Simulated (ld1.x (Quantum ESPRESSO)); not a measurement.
## Building the PAW potential for Cd (BP86, scalar-relativistic).

ld1.x (Quantum ESPRESSO) 7.5 was run on this input:

```
&input
   title='Cd', zed=48., rel=1, dft='BP', iswitch=3,
   config='[Kr] 4d10 5s2 5p0',
   nld=3, rlderiv=2.05, eminld=-10.0, emaxld=5.0, deld=0.04
 /
 &inputp
   pseudotype=3, lpaw=.true., tm=.true., lloc=-1, rcloc=1.35,
   nlcc=.true.,
   which_augfun='PSQ', rmatch_augfun=1.15,
   file_pseudopw='Cd.UPF', file_wfcaegen='ae.wfc', file_wfcncgen='nc.wfc', file_beta='beta', file_chi='chi', file_wfcusgen='us.wfc'
 /
6
4S  1  0   2.00   0.00  1.20  1.30  0.0
5S  2  0   2.00   0.00  1.20  1.30  0.0
4P  2  1   6.00   0.00  1.50  1.80  0.0
5P  3  1   0.00   0.00  1.50  1.80  0.0
4D  3  2  10.00   0.00  1.50  1.90  0.0
4D  3  2   0.00  -0.05  1.50  1.90  0.0
 &test
   configts(1)='4s2 4p6 4d10 5s2 5p0'
 /
```

Command:

```bash
ld1.x < Cd.in > Cd.out
```

The program printed (shortened: banner, matrices, multipoles, cross overlaps and the repeated all-electron block are left out):

```
[... start of the log left out ...]
     s(5S/5S) =  1.000000  <r> =   2.8807  <r2> =    9.6032  r(max) =   2.3194
     s(5P/5P) =  1.000000  <r> =   4.4158  <r2> =   23.6235  r(max) =   3.2914

     ------------------------ End of All-electron run ------------------------

     --------------------- Generating PAW atomic setup --------------------

      Generating local potential from pseudized AE potential:
      Matching radius rcloc =   1.3500

      Local pseudo, rcloc= 1.355 Estimated cut-off energy=    13.81 Ry

      Computing core charge for nlcc:

       r > 0.57 : true rho core
       r < 0.57 : rho core = a sin(br)/r    a=  48.88  b=   4.73

      Integrated core pseudo-charge :   7.51
      Wfc-us  4S rcutus= 1.289  Estimated cut-off energy=    32.32 Ry
      Wfc-us  5S rcutus= 1.289  Estimated cut-off energy=    62.90 Ry
      Wfc-us  4P rcutus= 1.784  Estimated cut-off energy=    27.57 Ry
      Wfc-us  5P rcutus= 1.784  Estimated cut-off energy=    51.60 Ry
      Wfc-us  4D rcutus= 1.923  Estimated cut-off energy=    32.03 Ry
      Wfc-us  4D rcutus= 1.923  Estimated cut-off energy=    45.54 Ry

     Required augmentation: PSQ   radius:    1.150000

     Q pseudized with Bessel functions
     Expected ecutrho=     293.3059 due to l1=  2   l2=  2

 %%%%%%%%%%%%%%%%%%%%%%%%%%%%%%%%%%%%%%%%%%%%%%%%%%%%%%%%%%%%%%%%%%%%%%%%%%%%%%
     Error in routine new_paw_hamiltonian (1):
     negative rho
 %%%%%%%%%%%%%%%%%%%%%%%%%%%%%%%%%%%%%%%%%%%%%%%%%%%%%%%%%%%%%%%%%%%%%%%%%%%%%%

     stopping ...
```

The run stopped because the spherical valence density built from the smooth waves and the augmentation charge turned negative at some radius.

The run took about 0.21 s on one core of a shared server CPU.
